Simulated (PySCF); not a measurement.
Isomers of C4H9N3Si, one GFN2-xTB conformer each. Single-point energies are computed at PBE0/pcSseg-1 (PySCF, gas phase, no added dispersion term), electronic only.

| SMILES | GFN2-xTB relative energy (kJ/mol) |
| --- | --- |
| C=N[Si@](C)(N)CC#N | 263.7 |
| CCn1cc([SiH3])nn1 | 179.6 |
| CN[SiH2]n1ccnc1 | 0.0 |
| C[SiH](C)n1ccnn1 | 165.5 |

Conformers: `[CH2:1]=[N:2][Si@:3]([CH3:4])([NH2:5])[CH2:6][C:7]#[N:8]` with C1–N2–Si3–C4 -16°, N2–Si3–N5–H 84° and -51°, N2–Si3–C6–C7 -63°; `[CH3:1][CH2:2][n:3]1[cH:4][c:5]([SiH3:6])[n:7][n:8]1` with C1–C2–N3–C4 -74°; `[CH3:1][NH:2][SiH2:3][n:4]1[cH:5][cH:6][n:7][cH:8]1` with C1–N2–Si3–N4 -53°, N2–Si3–N4–C5 147°; `[CH3:1][SiH:2]([CH3:3])[n:4]1[cH:5][cH:6][n:7][n:8]1` with C1–Si2–N4–C5 -123°.

Problem. What does PBE0/pcSseg-1 give for the same structures?

Solution. 
```tsv
SMILES	PBE0/pcSseg-1 E (Eh)	PBE0/pcSseg-1 (kJ/mol)	GFN2-xTB (kJ/mol)	point group
CN[SiH2]n1ccnc1	-611.07510	0.0	0.0	C1
C=N[Si@](C)(N)CC#N	-611.07258	6.6	263.7	C1
C[SiH](C)n1ccnn1	-611.05136	62.3	165.5	near Cs
CCn1cc([SiH3])nn1	-611.00382	187.1	179.6	C1
```

Both levels put the same isomer lowest; measured from each level's own lowest isomer, the values differ by up to 257.1 kJ/mol (C=N[Si@](C)(N)CC#N: 263.7 against 6.6). As drawn, the lowest has an N–H bond, which the highest lacks; the highest has an N–N linkage and an Si–C bond, which the lowest lacks. Neighbours about 10 kJ/mol apart or less (CN[SiH2]n1ccnc1 and C=N[Si@](C)(N)CC#N) can change places with a better method, another conformer or zero-point energy.

Problem. Which frontier levels, dipoles and rotational constants go with these structures?

Solution. 
| SMILES | HOMO (eV, PBE0/pcSseg-1) | LUMO (eV) | dipole (D) | A, B, C (MHz) |
| --- | --- | --- | --- | --- |
| CN[SiH2]n1ccnc1 | -6.60 | 0.29 | 4.41 | 3581, 1180, 1000 |
| C=N[Si@](C)(N)CC#N | -7.03 | -0.95 | 4.26 | 2011, 1370, 1128 |
| C[SiH](C)n1ccnn1 | -7.49 | -0.08 | 4.16 | 3395, 1141, 1097 |
| CCn1cc([SiH3])nn1 | -7.50 | -0.16 | 4.65 | 4875, 895.6, 808.2 |

Problem. As an exercise, what shares would exp(−E/RT) give at 2000 K from these electronic energies alone (no entropy, no degeneracies)?

Solution. RT = 16.629 kJ/mol: CN[SiH2]n1ccnc1 59.0 %, C=N[Si@](C)(N)CC#N 39.6 %, C[SiH](C)n1ccnn1 1.4 %, CCn1cc([SiH3])nn1 under 0.1 %.

Timing: 4 timed runs behind this (PBE0/pcSseg-1 NMR shielding; inputs of 17 atoms) needed 21 to 78 s of wall time each, on one thread of Arm Neoverse V1 or Arm Neoverse V2 (where recorded). Some hosts were shared, so the times are rough.
